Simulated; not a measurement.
Computed with an electronic-structure code on PBE0-D4/def2-TZVP structures; ΔE is electronic, products minus reactants. CCSD(T)/CBS adds triple-zeta CCSD(T) − MP2 to the extrapolated MP2 energy (def2 sets, frozen cores). This one scheme is used for every species. Functionals use def2-TZVPP. B3LYP here is the variant with VWN-RPA as its local correlation; programs differ in this. Each species was taken in one conformer, which may not be the lowest.

Reaction (substitution at a C–C bond): `N=C(O)C[SiH2]Cl` + HCl → `N=C(O)Cl` + `C[SiH2]Cl`

| level | ΔE (kJ/mol) | difference from CCSD(T)/CBS |
| --- | --- | --- |
| PBE-D4 | 17.1 | -14.4 |
| r2SCAN-D4 | 18.5 | -13.0 |
| PBE0-D4 | 23.8 | -7.7 |
| B3LYP-D4 | 23.6 | -7.9 |
| ωB97X-V | 26.5 | -5.0 |
| ωB97M-V | 26.7 | -4.8 |
| B2PLYP | 22.2 | -9.3 |
| PBE | 12.7 | -18.8 |
| r2SCAN | 16.9 | -14.6 |
| PBE0 | 19.7 | -11.8 |
| B3LYP | 17.1 | -14.4 |
| HF/def2-TZVPP | 30.4 | -1.1 |
| MP2/def2-TZVPP | 29.9 | -1.6 |
| SCS-MP2/def2-TZVPP | 29.0 | -2.5 |
| CCSD/def2-TZVPP | 33.9 | 2.4 |
| CCSD(T)/def2-TZVPP | 32.1 | 0.6 |
| HF/def2-QZVPP | 30.6 | -0.9 |
| MP2/def2-QZVPP | 29.6 | -1.9 |
| SCS-MP2/def2-QZVPP | 28.9 | -2.6 |
| HF/CBS(def2) | 30.6 | -0.9 |
| MP2/CBS(def2) | 29.3 | -2.2 |
| CCSD/CBS(def2) | 33.3 | 1.8 |
| CCSD(T)/CBS | 31.5 | 0 |

Largest T1 diagnostic among the species: 0.013.

The D4 term adds +6.5 kJ/mol with B3LYP and +4.0 kJ/mol with PBE0; it sums over pairs of atoms, weighted by their polarisabilities, and B3LYP, whose exchange is more repulsive, gets the larger term. From PBE to PBE0 (25 % exact exchange), in def2-TZVPP and without D4, ΔE moves by +7.0 kJ/mol.

CCSD(T)/CBS has its own doubt, a few kJ/mol and more with outer-core shells, so smaller differences from it don't rank the levels.

Wall times of runs on species here (2 to 12 atoms): CCSD(T)/def2-QZVPP single point, 0.95 s on 2 threads; r2SCAN-D4/def2-TZVPP single point (4 runs), 0.6 to 5 s each on 2 threads, plus one NVIDIA H100 GPU for one of the runs; B97M-V/def2-TZVPP single point (3 runs), 0.7 to 9.5 s each on 2 threads; PBE0-D4/def2-TZVP vibrational analysis (3 runs), 1.5 to 74 s each on 2 threads. They ran on AMD EPYC 7R13 or Arm Neoverse V1 (where recorded). Some hosts and some GPUs were shared with other jobs. The program was a development build.
